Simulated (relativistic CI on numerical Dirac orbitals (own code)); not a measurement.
**Fl75+: sensitivity of the levels to the model**

Base calculation: Dirac-Coulomb-Breit CI, orbitals from a KLI potential per configuration, model QED (radiative potential, 1s self-energy scaled to tabulated hydrogen-like ionisation energies up to Z = 110 and extrapolated), unscaled Slater integrals.

Configurations in the expansion (outside the closed core [Ar] 3d10): 4s2 4p6 4d3, 4s2 4p6 4d2 4f, 4s2 4p5 4d4, 4s 4p6 4d4, 4s 4p6 4d3 4f, 4s2 4p6 4d 4f 5s, 4s2 4p6 4d2 5s, 4s2 4p6 4d2 5p, 4s2 4p5 4d3 5s, 4s2 4p6 4d2 5d, 4s2 4p6 4d 4f2, 4s2 4p6 4f3, 4s 4p6 4d 4f3, 4s2 4p6 4f2 5s, 4s2 4p6 4f2 5p, 4s2 4p6 4d 5s2, 4s2 4p6 4f 5s2, 4s 4p6 4d 4f 5s2, 4s2 4p6 5s2 5p. Double excitations out of closed p, d and f shells are left out; levels of such configurations are missing from the list, as are those of other unlisted configurations, and high levels can miss mixing partners. These lack a partner that the ground configuration has and come out too high: 4s2 4p5 4d3 5s, 4s2 4p6 4d2 5d.

The lowest level and the first level of each name with at least 55 % of one term (blank where a level has no safe partner in the second run):

| Level | Base (eV) | Shift (eV) |
| --- | --- | --- |
| 4s2 4p6 4d3 2D_3/2 | 0.000 | 0.000 |
| 4s2 4p6 4d3 4F_5/2 | 168.140 | 0.000 |
| 4s2 4p6 4d3 4F_7/2 | 342.472 | 0.000 |
| 4s2 4p6 4d3 2H_11/2 | 353.725 | 0.000 |
| 4s2 4p6 4d3 2F_7/2 | 359.555 | 0.000 |
| 4s2 4p6 4d2 4f 4I°_9/2 | 534.016 | +2.238 |
| 4s2 4p5 4d4 2K°_15/2 | 667.884 | +0.221 |

At this charge energies of transitions that change n are usually good to better than 1 %, and those within a shell (Δn = 0) to a few per cent.

Task: One thing was changed in a second run, which moved the levels as shown. Which?
A. configuration mixing switched off
B. P86 correlation estimate
C. QED terms removed
D. Breit term removed

Result: B. P86 correlation estimate. A correlation estimate moves all levels of a configuration together before mixing; mixed levels move by a weighted share.

LS names give the leading component of a level, which can be under half, so a name can repeat, a term be missing and a line seem to break the LS rules.

Run times: of two timed runs behind this, the shorter needed 2 s of wall time and the longer 2.1 s, on one thread of Intel Xeon Platinum 8375C (Ice Lake). The hosts were shared with other jobs, which can slow a run.
